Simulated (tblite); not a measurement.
Run record: tight-binding relaxation, `C[S@+]1[GaH2-][NH]C[C@@H]1CC#N`.

Computed with GFN2-xTB geometry optimisation, gas phase (tblite 0.8.0). Start geometry: from a force field or distance geometry. A driver script takes a list of jobs; this job's settings line and coordinates (Å) are shown.

Command:
```bash
OMP_NUM_THREADS=1 python probes_run.py task.json out
```

Input:
```
{"job": {"kind": "relax", "xc": "GFN2-xTB", "basis": "xTB"}, "charge": 0, "multiplicity": 1}
C     -1.457200     1.158200     1.328800
S     -1.270700     0.557800    -0.298300
Ga    -1.444400    -1.681500    -0.447100
N      0.038100    -1.693000    -1.691500
C      0.926300    -0.830600    -0.939600
C      0.395100     0.566300    -0.915300
C      1.314800     1.340400     0.017200
C      1.368900     0.770500     1.371900
N      1.405300     0.313000     2.430900
H     -2.505900     1.609600     1.380700
H     -0.779800     2.036400     1.474800
H     -1.384700     0.404100     2.120800
H     -1.105600    -2.392200     0.943500
H     -2.813300    -2.143500    -1.119300
H      0.413600    -2.628500    -1.839100
H      1.235500    -1.246100     0.028100
H      1.869300    -0.792300    -1.565100
H      0.451600     0.991500    -1.934200
H      0.993300     2.395400     0.081700
H      2.344600     1.275300    -0.431900
```

Output:
```
step      E/eV     max force
  0    -721.61385    3.160
  1    -722.04205    3.276
  2    -721.90727    8.130
  3    -722.32070    0.742
  4    -722.36493    0.709
  5    -722.41492    0.723
  6    -722.43690    0.324
  7    -722.45616    0.289
  8    -722.47403    0.362
  9    -722.48928    0.349
... (148 lines left out)
158    -722.91458    0.022
159    -722.91466    0.023
160    -722.91472    0.018
161    -722.91476    0.017
162    -722.91480    0.014
163    -722.91484    0.012
164    -722.91488    0.012
165    -722.91492    0.012
166    -722.91495    0.010
167    -722.91499    0.010
```

«max force» is the largest atomic force in eV/Å.

Question: From which step on does the largest force stay under 0.1 eV/Å, and how much energy is left to gain from there?

Answer: From step 128 (0.079 eV/Å), 12.7 meV above the end.

Summary of the converged run: energy lowered by 30.0 kcal/mol over 167 steps; largest atomic force 0.010 eV/Å at the end.

Question: Where do the atoms end?

Answer: 1.113 Å rms from the input after alignment:
```
atom  x, y, z in Å
C1    -1.2007    0.2717    1.6219
S2    -1.2846    0.8259   -0.1039
Ga3   -1.8537   -1.4048   -1.0547
N4    -0.1069   -1.8556   -0.6283
C5     0.9220   -0.8627   -0.3772
C6     0.4008    0.5132   -0.7765
C7     1.3610    1.6561   -0.4370
C8     1.7648    1.6545    0.9462
N9     2.0854    1.6549    2.0435
H10   -2.1313    0.5991    2.0785
H11   -0.3593    0.7462    2.1159
H12   -1.1274   -0.8161    1.6596
H13   -2.9441   -1.9487   -0.1022
H14   -2.2333   -1.0314   -2.5149
H15    0.2839   -2.7887   -0.6213
H16    1.2266   -0.8424    0.6829
H17    1.8285   -1.0577   -0.9701
H18    0.2150    0.5149   -1.8581
H19    0.8853    2.6161   -0.6565
H20    2.2628    1.5662   -1.0510
```

Hardware: one thread, Arm Neoverse N1 (aarch64) (shared host). Cost: 2.8 s.
Labels such as C1 count atoms from 1, the log's own numbers from 0.
